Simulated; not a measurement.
Born–Oppenheimer molecular dynamics of H9NOSi2 (13 atoms, charge 0, multiplicity 1). It starts at the highest image of a converged band. Of that band: Neighbouring images differ by up to 2.3 eV, so the band resolves the path poorly. A vibrational analysis at the climbing image gives one clearly imaginary mode, 1392i cm⁻¹: a first-order saddle point.

Level of theory: RKS B3LYP-D4/6-31G* in the program.

```yaml
ensemble: NVE (velocity Verlet)
time_step: 0.5 fs
steps_asked: 200
starting_velocities_drawn_for: 300 K
seed: 4469
```

Frames 5 fs apart, positions in Å, forces in eV/Å.

Velocities at 40.0 fs (Å/ps):

```
Si -2.82 -0.33 -2.04
O -2.95 7.34 13.48
Si -0.93 -1.04 -2.10
H 15.06 -1.17 4.70
H 14.22 -10.51 -6.45
H -13.89 -17.56 -13.21
H -10.90 6.14 -6.76
H 17.25 -4.50 -12.71
N -5.97 0.52 -4.82
H -13.22 0.78 -25.44
H 1.67 -13.65 -9.36
H 104.64 -26.11 25.44
H 119.52 -18.98 12.10
```

```xyz
13
Properties=species:S:1:pos:R:3:forces:R:3 time_fs=40.0 energy_less_start_eV=-1.419 T=1299
Si -0.124 -0.395 0.184 1.26 0.08 -3.53
O -0.441 -0.742 1.690 2.49 -0.13 -2.05
Si -1.404 -0.607 2.854 -2.72 -0.41 5.13
H -2.383 -1.662 2.658 -0.76 -0.49 0.25
H -0.618 -0.929 4.150 -0.68 0.54 -0.64
H -2.129 0.669 2.807 -0.07 0.48 0.32
H 1.327 -0.708 0.273 0.13 -0.09 -0.81
H -0.255 0.994 -0.359 0.01 0.18 0.78
N -1.155 -1.302 -0.894 0.30 0.26 0.87
H -1.986 -1.748 -0.544 -0.13 -0.27 0.07
H -0.873 -1.660 -1.785 0.16 -0.12 -0.38
H 4.473 -1.614 1.207 -0.43 0.29 0.81
H 4.127 -1.379 1.855 0.43 -0.29 -0.81
13
Properties=species:S:1:pos:R:3:forces:R:3 time_fs=45.0 energy_less_start_eV=-1.590 T=1418
Si -0.135 -0.397 0.162 0.56 -0.39 -1.78
O -0.430 -0.705 1.730 3.33 0.19 -4.34
Si -1.423 -0.614 2.868 -4.08 -0.53 4.12
H -2.403 -1.732 2.708 -0.20 0.08 0.20
H -0.626 -0.915 4.067 -0.18 0.37 0.61
H -2.211 0.645 2.786 0.08 0.16 0.41
H 1.308 -0.704 0.152 0.22 -0.36 -0.55
H -0.180 1.001 -0.333 -0.28 0.32 0.61
N -1.181 -1.300 -0.917 0.03 -0.34 0.18
H -2.053 -1.759 -0.653 0.38 0.25 0.24
H -0.860 -1.704 -1.796 0.16 0.27 0.32
H 5.008 -1.755 1.312 -0.11 0.11 0.24
H 4.713 -1.463 1.937 0.11 -0.11 -0.24
13
Properties=species:S:1:pos:R:3:forces:R:3 time_fs=50.0 energy_less_start_eV=-2.183 T=1836
Si -0.139 -0.402 0.123 0.89 0.00 -1.22
O -0.376 -0.666 1.714 -0.05 -0.09 -0.24
Si -1.473 -0.625 2.914 -1.32 -0.38 -0.04
H -2.472 -1.790 2.804 0.47 0.61 0.03
H -0.678 -0.814 4.113 0.07 0.12 0.75
H -2.274 0.659 2.857 0.27 -0.35 0.20
H 1.318 -0.775 -0.100 -0.60 -0.09 -0.21
H -0.166 1.069 -0.165 -0.30 -0.15 0.20
N -1.205 -1.301 -0.934 0.88 0.39 0.18
H -2.076 -1.739 -0.702 -0.30 -0.03 0.27
H -0.802 -1.708 -1.770 -0.01 -0.03 0.07
H 5.540 -1.888 1.426 0.41 -0.56 -0.99
H 5.300 -1.556 2.010 -0.41 0.56 0.99
13
Properties=species:S:1:pos:R:3:forces:R:3 time_fs=55.0 energy_less_start_eV=-2.034 T=1731
Si -0.137 -0.407 0.074 0.11 0.63 -0.13
O -0.320 -0.629 1.691 -1.95 -0.74 2.10
Si -1.533 -0.639 2.963 3.14 0.59 -0.41
H -2.464 -1.745 2.906 -0.38 -0.66 -0.23
H -0.735 -0.686 4.295 -0.60 -0.10 -0.96
H -2.289 0.617 2.972 -0.24 0.32 -0.16
H 1.213 -0.868 -0.402 -0.19 0.21 0.14
H -0.219 1.107 0.044 -0.04 -0.41 -0.50
N -1.217 -1.297 -0.947 0.11 0.33 0.49
H -2.118 -1.703 -0.703 0.31 0.21 -0.21
H -0.751 -1.722 -1.733 -0.27 -0.36 -0.13
H 6.086 -2.042 1.505 -0.25 0.49 0.73
H 5.874 -1.628 2.119 0.25 -0.49 -0.73
13
Properties=species:S:1:pos:R:3:forces:R:3 time_fs=60.0 energy_less_start_eV=-1.602 T=1427
Si -0.134 -0.407 0.025 -0.63 0.39 1.41
O -0.292 -0.603 1.697 -2.19 -1.02 1.85
Si -1.571 -0.648 3.007 2.21 0.68 -2.18
H -2.508 -1.807 2.959 0.21 0.01 -0.24
H -0.898 -0.583 4.309 0.39 -0.38 0.18
H -2.346 0.624 3.050 -0.13 -0.09 -0.45
H 1.071 -0.915 -0.672 0.58 0.35 0.45
H -0.284 1.065 0.139 0.15 0.21 -0.90
N -1.225 -1.287 -0.954 0.24 -0.24 -0.45
H -2.139 -1.636 -0.733 -0.37 0.05 -0.01
H -0.765 -1.807 -1.704 -0.44 0.04 0.35
H 6.619 -2.176 1.617 -0.08 0.23 0.29
H 6.460 -1.718 2.194 0.08 -0.23 -0.29
13
Properties=species:S:1:pos:R:3:forces:R:3 time_fs=65.0 energy_less_start_eV=-1.422 T=1301
Si -0.136 -0.403 -0.013 -0.46 0.23 2.13
O -0.296 -0.591 1.729 -1.89 -0.70 0.57
Si -1.589 -0.652 3.034 1.35 0.43 -2.76
H -2.511 -1.877 2.956 0.61 0.59 -0.13
H -0.983 -0.561 4.352 0.57 -0.32 0.39
H -2.432 0.612 3.029 0.16 -0.48 -0.39
H 1.043 -0.879 -0.829 0.34 0.37 0.92
H -0.318 1.061 0.033 0.15 0.22 -0.58
N -1.233 -1.281 -0.965 -1.26 -0.42 0.04
H -2.199 -1.539 -0.772 0.18 0.36 0.07
H -0.849 -1.910 -1.643 0.25 -0.29 -0.25
H 7.152 -2.298 1.740 0.19 -0.84 -0.91
H 7.046 -1.822 2.259 -0.19 0.84 0.91
13
Properties=species:S:1:pos:R:3:forces:R:3 time_fs=70.0 energy_less_start_eV=-1.613 T=1435
Si -0.142 -0.397 -0.034 -0.83 0.76 2.34
O -0.328 -0.590 1.770 -1.26 -0.14 -0.83
Si -1.594 -0.652 3.038 2.92 0.66 -1.35
H -2.401 -1.850 2.919 -0.34 -0.68 -0.09
H -0.953 -0.613 4.451 -0.28 -0.06 -1.08
H -2.493 0.510 2.919 -0.13 0.23 -0.05
H 1.101 -0.767 -0.779 0.23 -0.14 0.81
H -0.319 1.093 -0.203 0.02 -0.42 0.14
N -1.257 -1.283 -0.978 -0.13 -0.74 -0.38
H -2.249 -1.369 -0.795 0.04 0.06 -0.02
H -0.915 -2.040 -1.584 -0.24 0.47 0.50
H 7.691 -2.451 1.830 -0.07 0.62 0.59
H 7.626 -1.895 2.356 0.07 -0.62 -0.59
13
Properties=species:S:1:pos:R:3:forces:R:3 time_fs=75.0 energy_less_start_eV=-1.787 T=1557
Si -0.155 -0.386 -0.034 -1.01 0.00 2.26
O -0.378 -0.590 1.798 -0.23 0.40 -2.04
Si -1.577 -0.647 3.028 0.75 -0.50 -2.55
H -2.336 -1.929 2.867 -0.01 0.09 0.15
H -0.960 -0.677 4.353 0.22 0.27 0.35
H -2.572 0.442 2.799 0.12 0.10 0.33
H 1.213 -0.684 -0.540 -0.06 -0.46 0.48
H -0.319 1.048 -0.412 -0.22 -0.01 0.55
N -1.285 -1.293 -0.993 0.44 0.97 0.81
H -2.280 -1.191 -0.825 0.09 -0.24 -0.20
H -1.008 -2.128 -1.464 -0.09 -0.63 -0.14
H 8.224 -2.578 1.948 -0.01 0.36 0.29
H 8.212 -1.992 2.425 0.01 -0.36 -0.29
13
Properties=species:S:1:pos:R:3:forces:R:3 time_fs=80.0 energy_less_start_eV=-1.846 T=1599
Si -0.176 -0.374 -0.015 -0.46 -1.06 2.32
O -0.432 -0.585 1.796 0.83 0.76 -3.03
Si -1.553 -0.646 2.998 -1.06 -1.17 -1.56
H -2.281 -1.999 2.847 0.21 0.67 0.28
H -0.924 -0.683 4.314 0.19 0.38 0.46
H -2.624 0.399 2.752 0.37 -0.09 0.48
H 1.298 -0.698 -0.189 -0.80 -0.22 -0.05
H -0.365 1.001 -0.500 -0.19 0.37 0.48
N -1.305 -1.294 -1.000 0.90 -0.24 0.27
H -2.291 -1.057 -0.899 0.25 -0.22 -0.18
H -1.147 -2.264 -1.319 -0.25 0.83 0.54
H 8.760 -2.688 2.075 -0.06 -1.04 -0.74
H 8.795 -2.108 2.485 0.06 1.04 0.74
13
Properties=species:S:1:pos:R:3:forces:R:3 time_fs=85.0 energy_less_start_eV=-2.047 T=1740
Si -0.202 -0.371 0.024 -0.97 -0.74 1.82
O -0.475 -0.569 1.750 0.94 0.74 -2.63
Si -1.536 -0.654 2.956 -0.07 -0.22 1.40
H -2.195 -1.951 2.886 -0.40 -0.64 0.10
H -0.854 -0.605 4.354 -0.41 0.21 -1.00
H -2.605 0.349 2.809 -0.15 0.39 0.19
H 1.225 -0.768 0.142 -0.12 -0.08 -0.90
H -0.449 1.020 -0.472 0.13 -0.17 0.39
N -1.309 -1.293 -0.999 0.84 0.51 0.55
H -2.267 -0.965 -1.011 -0.04 0.25 -0.11
H -1.323 -2.298 -1.081 0.26 -0.26 0.19
H 9.294 -2.836 2.177 0.09 0.68 0.41
H 9.380 -2.185 2.571 -0.09 -0.68 -0.41
13
Properties=species:S:1:pos:R:3:forces:R:3 time_fs=90.0 energy_less_start_eV=-2.137 T=1803
Si -0.236 -0.374 0.077 -0.59 -0.45 -0.90
O -0.505 -0.542 1.668 -0.50 0.19 1.12
Si -1.521 -0.665 2.924 -1.11 -0.03 0.60
H -2.178 -2.004 2.952 0.03 0.02 -0.07
H -0.851 -0.477 4.213 0.43 0.00 0.25
H -2.604 0.370 2.910 0.04 -0.06 -0.18
H 1.129 -0.861 0.268 0.64 -0.03 -1.26
H -0.506 1.018 -0.359 0.30 0.05 -0.03
N -1.302 -1.290 -0.990 -0.03 -0.28 0.72
H -2.214 -0.839 -1.154 0.60 -0.30 -0.01
H -1.450 -2.299 -0.795 0.17 0.90 -0.23
H 9.829 -2.956 2.299 0.10 0.48 0.24
H 9.964 -2.290 2.636 -0.10 -0.48 -0.24
13
Properties=species:S:1:pos:R:3:forces:R:3 time_fs=95.0 energy_less_start_eV=-1.800 T=1567
Si -0.273 -0.381 0.121 2.07 0.01 -5.73
O -0.543 -0.513 1.605 -1.49 -0.67 5.72
Si -1.515 -0.675 2.897 -1.24 0.10 1.08
H -2.158 -2.060 3.001 0.40 0.64 -0.19
H -0.762 -0.346 4.107 0.42 -0.27 0.32
H -2.596 0.380 2.969 0.10 -0.38 -0.42
H 1.141 -0.947 0.113 -0.42 0.47 -0.63
H -0.496 1.028 -0.251 0.29 0.25 -0.33
N -1.290 -1.287 -0.968 0.67 0.37 0.69
H -2.081 -0.761 -1.303 -0.43 -0.15 -0.13
H -1.551 -2.169 -0.550 -0.38 -0.37 -0.38
H 10.371 -3.054 2.428 -0.31 -1.16 -0.49
H 10.541 -2.417 2.695 0.31 1.16 0.49
```

Of the whole run (100 fs, mean temperature of the second half 1587 K): The conserved energy stayed within 0.14 meV per atom of its start (net change 0.019 meV per atom), so the integration is sound. The kinetic energy rose, since the run started high on the potential surface and went downhill. It ends in pieces (H2 + H7NOSi2), so much of that is their flight and rotation, not heat. A run of 0.1 ps of so small a system gives no equilibrium averages. The orbitals stay closed-shell, which can raise the energy where a bond breaks towards radicals; this wasn't checked here.

Time of the run: 6.3 min on 2 threads of Arm Neoverse V2, with other jobs on the host, peak memory 0.18 GiB.
